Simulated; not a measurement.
Question: Neutral americium, [Rn] 5f7 7s2. Method: non-relativistic Kohn-Sham, LDA (Slater exchange, Perdew-Wang correlation), spin-polarised, spherical densities, point nucleus; computed with a radial shooting solver on a logarithmic mesh with Libxc functionals. Every spin shell is full or empty, so the densities are truly spherical. Functionals are evaluated on that one density, not self-consistently. Rank these exchange functionals by their error against the exact value of the orbitals, and give that value: LDA, B88, PW91, AM05, B86b, SCAN, r2SCAN, MS2.

Answer: Exact: -454.658 hartree. From best to worst, with 100 (|E| - |E exact|)/|E exact| (equal figures are ties): B86b 0.00, SCAN +0.02, PW91 +0.05, B88 +0.07, r2SCAN -0.22, MS2 -0.66, AM05 -3.34, LDA -3.50.

Cost: the run behind this took 0.32 s (wall time) on one thread (processor not recorded).
